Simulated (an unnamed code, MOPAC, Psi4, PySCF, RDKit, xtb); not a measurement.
Noncovalent pair: GeH4 (SMILES [GeH4]) (first 5 atoms) with H4OSi (SMILES O[SiH3]); geometry from B3LYP-D3(BJ)/def2-TZVP, rigid monomers moved along the line of their centres of mass till Ge1···O6 is 2.93 Å.
(charge 0, multiplicity 1):
```tsv
atom	x (Å)	y (Å)	z (Å)
Ge	0.3934	-0.3922	0.4431
H	-0.9029	-1.1927	0.6254
H	1.3711	-0.7001	1.5841
H	0.0843	1.1101	0.4010
H	1.0438	-0.8014	-0.8926
O	-0.8536	0.3802	2.9843
Si	-0.0801	0.2644	4.4426
H	-1.7555	0.7082	2.9632
H	0.0305	1.5880	5.1035
H	1.2629	-0.2647	4.1404
H	-0.7945	-0.6539	5.3631
```

| level | interaction energy (kcal/mol) | minus MP2/CBS(def2-SVPD, def2-TZVPPD) + ΔCCSD(T)/def2-SVPD | cost |
|---|---|---|---|
| UFF | 1.49 | 2.14 | - |
| GFN-FF | -0.43 | 0.22 | - |
| AM1 | 0.27 | 0.92 | - |
| PM3 | 2.31 | 2.96 | - |
| PM6 | 80.23 | 80.88 | - |
| PM7 | -2.21 | -1.56 | - |
| GFN1-xTB | -7.24 | -6.59 | - |
| GFN2-xTB | -5.55 | -4.90 | - |
| HF/STO-3G (no counterpoise) | -0.31 | 0.34 | - |
| HF/3-21G (no counterpoise) | -4.07 | -3.42 | - |
| HF/6-31G* | 2.03 | 2.68 | - |
| HF/6-31G* (no counterpoise) | 1.03 | 1.68 | - |
| HF/def2-SVPD | 2.17 | 2.82 | - |
| HF/def2-TZVPPD | 2.20 | 2.85 | - |
| PBE/def2-TZVPPD | 0.69 | 1.34 | ×1 |
| PBE-D3(BJ)/def2-TZVPPD | -0.80 | -0.15 | ×1 |
| PBE-D4/def2-TZVPPD | -0.94 | -0.29 | ×1 |
| BP86/6-31G* (no counterpoise) | 0.67 | 1.32 | - |
| r2SCAN/def2-TZVPPD | -0.17 | 0.48 | ×2 |
| r2SCAN-D3(BJ)/def2-TZVPPD | -0.73 | -0.08 | ×2 |
| r2SCAN-D4/def2-TZVPPD | -0.66 | -0.01 | ×2 |
| B3LYP/6-31G* (no counterpoise) | 0.14 | 0.79 | - |
| B3LYP/LANL2DZ (no counterpoise) | -0.56 | 0.09 | - |
| B3LYP/def2-TZVPPD | 1.60 | 2.25 | ×1 |
| B3LYP-D3(BJ)/def2-TZVPPD | -1.00 | -0.36 | ×1 |
| B3LYP-D4/def2-TZVPPD | -0.96 | -0.32 | ×1 |
| PBE0/def2-TZVPPD | 0.50 | 1.15 | ×1 |
| PBE0-D3(BJ)/def2-TZVPPD | -0.96 | -0.31 | ×1 |
| PBE0-D4/def2-TZVPPD | -0.97 | -0.32 | ×1 |
| M06-2X/6-31G* (no counterpoise) | -3.17 | -2.52 | - |
| wB97X-V/def2-TZVPPD | -0.81 | -0.16 | ×3 |
| wB97M-V/def2-TZVPPD | -1.03 | -0.38 | ×4 |
| MP2/6-31G* | 1.19 | 1.84 | - |
| MP2/def2-SVPD | -0.09 | 0.56 | - |
| MP2/CBS(def2-SVPD, def2-TZVPPD) | -0.57 | 0.08 | - |
| SCS-MP2/def2-SVPD | 0.49 | 1.14 | - |
| CCSD/def2-SVPD | 0.16 | 0.81 | - |
| CCSD(T)/def2-SVPD | -0.17 | 0.48 | ×5 |
| MP2/CBS(def2-SVPD, def2-TZVPPD) + ΔCCSD(T)/def2-SVPD | -0.65 | 0.00 | ×5 |
| SAPT0/aug-cc-pVDZ | -1.23 | -0.59 | - |

 The comparison column counts from a level with limits of its own.

The rows run from -7.24 (GFN1-xTB) to 80.23 kcal/mol (PM6). The dispersion term adds -1.48 in PBE-D3(BJ), -1.63 in PBE-D4, -0.56 in r2SCAN-D3(BJ). The 6 functionals in def2-TZVPPD without D3 or D4 span 2.63, from wB97M-V to B3LYP.

Counterpoise-corrected where a basis set is named; no monomer relaxation. Rows marked so take none. RDKit's UFF carries no charges.

Frozen-core correlation. Filled d and f shells under p-block atoms count as core. CBS: X⁻³ extrapolation of the correlation energy, Hartree–Fock from the larger set. Rows in 3-21G, 6-31G*, LANL2DZ, STO-3G carry no dispersion term and start afresh at each structure (6-31G* with six Cartesian d functions); the Pople sets are all-electron and without relativity. MP2/6-31G* freezes PySCF's default core, which leaves 3d correlated. LANL2DZ brings its own core potentials from Na on. The state reached by AM1, PM3, PM6, PM7 isn't checked; PM7 holds dispersion and hydrogen-bond terms.

The values were computed with the unnamed code (Gaussian orbitals); MOPAC for AM1, PM3, PM6, PM7 (differences of heats of formation); Psi4 for SAPT; PySCF for 3-21G rows, 6-31G* rows, LANL2DZ rows, STO-3G rows, the dispersion terms; RDKit for the force fields; xtb for the GFN methods. Values without a source in brackets are computed.

Costs are rough ratios of core time to PBE/def2-TZVPPD (about 11 s over the structures, on one shared machine); a dash marks a level with no comparable run of its own.

The unnamed code is a first-principles code.
